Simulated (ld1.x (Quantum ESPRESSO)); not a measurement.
# Building the ultrasoft potential for No (Z = 102) (PBEsol, fully relativistic).

ld1.x (Quantum ESPRESSO) 7.5 input, shortened:

```
&input
   title='No', zed=102., rel=2, dft='PBESOL', iswitch=3,
   config='[Rn] 5f14 6d0 7s1 7p1', rel_dist='average'
 /
 &inputp
   pseudotype=3, tm=.true., lloc=-1, rcloc=1.85,
   nlcc=.false.,
   which_augfun='PSQ', rmatch_augfun=0.90
 /
8
6S  1  0   2.00   0.00  1.85  2.15  0.0
7S  2  0   1.00   0.00  1.85  2.15  0.0
6P  2  1   6.00   0.00  2.75  3.10  0.0
7P  3  1   1.00   0.00  2.75  3.10  0.0
6D  3  2   0.00   0.00  2.95  3.55  0.0
6D  3  2   0.00   0.75  2.95  3.55  0.0
5F  4  3  14.00   0.00  1.10  1.30  0.0
5F  4  3   0.00  -0.20  1.10  1.30  0.0
 &test
   configts(1)='5f14 6s2 6p6 6d0 7s1 7p1'
 /
```

Open shells are filled in proportion to 2j + 1 (rel_dist='average').

(1) Is a potential produced?

## Answers

(1) No. ld1.x (Quantum ESPRESSO) 7.5 stopped with "run_pseudo: Errors in PS-KS equation": the pseudo-atom solver did not find the valence states with the expected number of nodes, which is the usual sign of a ghost state. Before that it printed "Warning: n=3, l=1 expected 1 nodes, found 0".

Timing: the run behind this lasted 1.6 s of wall time on one thread (processor not recorded).
